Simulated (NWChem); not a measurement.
```csv
,SMILES,formula,geometry optimised at
A,[I][Be][CH3],CH3BeI,PBE0/def2-SVP
B,[Cl][Cd][Br],CdBrCl,PBE0/def2-SVP
C,[NH2][SnH2][Br],SnNH4Br,PBE0/def2-SVP
D,[NH2][GaH][OH],GaNH4O,PBE0/def2-SVP
```

**Question.** Rank by dipole moment, lowest first, as NWChem gives it at Hartree-Fock/def2-TZVPP; def2 core potentials past Kr. Flexible species stand in one conformer each, which need not be the lowest.

**Answer.** B (0.28 D), A (1.22 D), C (1.74 D), D (2.40 D)
